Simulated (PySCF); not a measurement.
**Relativistic effects on the NMR shieldings of SMILES N#CC[SeH], C2H3NSe**

Molfile (atoms numbered from 1):
```
C2H3NSe
     RDKit          3D

  7  6  0  0  0  0  0  0  0  0999 V2000
    1.9674   -1.2263   -0.0141 N   0  0  0  0  0  0  0  0  0  0  0  0
    1.1323   -0.4247   -0.0065 C   0  0  0  0  0  0  0  0  0  0  0  0
    0.0681    0.5589    0.0224 C   0  0  0  0  0  0  0  0  0  0  0  0
   -1.6172   -0.0924   -0.7470 Se  0  0  0  0  0  2  0  0  0  0  0  0
    0.3483    1.4299   -0.5880 H   0  0  0  0  0  0  0  0  0  0  0  0
   -0.1003    0.9055    1.0515 H   0  0  0  0  0  0  0  0  0  0  0  0
   -1.7646   -1.1800    0.2319 H   0  0  0  0  0  0  0  0  0  0  0  0
  1  2  3  0
  2  3  1  0
  3  4  1  0
  3  5  1  0
  3  6  1  0
  4  7  1  0
M  END
```

Method: GIAO shieldings at PBE0/pcJ-1 (dyall-v2z on Se), isolated molecule, Gaussian nuclear model, structure from PBE0-D3(BJ)/def2-SVP; PySCF 2.14.0.

Equivalent atoms are averaged.

Isotropic shieldings, Schrödinger Hamiltonian:
```tsv
atoms	σ (ppm)
Se4	1712
N1	-45.2
C2	61.6
C3	176.2
H5/H6	28.72
H7	28.53
```

**Question.** How do these values change with scalar relativity and with spin–orbit coupling?

**Answer.** 
```tsv
atoms	place against the nearest atom past Zn	scalar change	spin change	σ, full (ppm)
Se4	itself	-24	+278	1966
N1	3 bonds away	-0.2	+2.4	-43.0
C2	2 bonds away	-0.2	+1.1	62.6
C3	bonded	-1.1	+13.5	188.5
H5/H6	2 bonds away	-0.01	-0.13	28.58
H7	bonded	-0.04	+2.97	31.46
```

Scalar change: spin-free X2C less non-relativistic. Spin change: spin–orbit X2C less spin-free X2C; at a heavy nucleus it also holds the spin-dependent field terms, which shield all compounds of the element alike (a few ppm at F already). Among H and C the largest spin change is at C3 (bonded): shielded by 13.5 ppm, so its chemical shift falls against a spin-free estimate.

**Question.** How much does spin–orbit coupling lower the total energy, and what happens to the HOMO–LUMO gap?

**Answer.** With screened-nuclear spin–orbit coupling the energy falls by 1.8 eV, nearly all of it in the cores of the heavy atoms; the gap goes from 6.37 to 6.36 eV.

Timing: 3 timed runs behind this (PBE0/pcJ-1 Se:dyall-v2z NMR shielding; inputs of 7 atoms) took 19 to 73 s of wall time each, on one thread of Arm Neoverse V1. The hosts were shared with other jobs, which can slow a run.
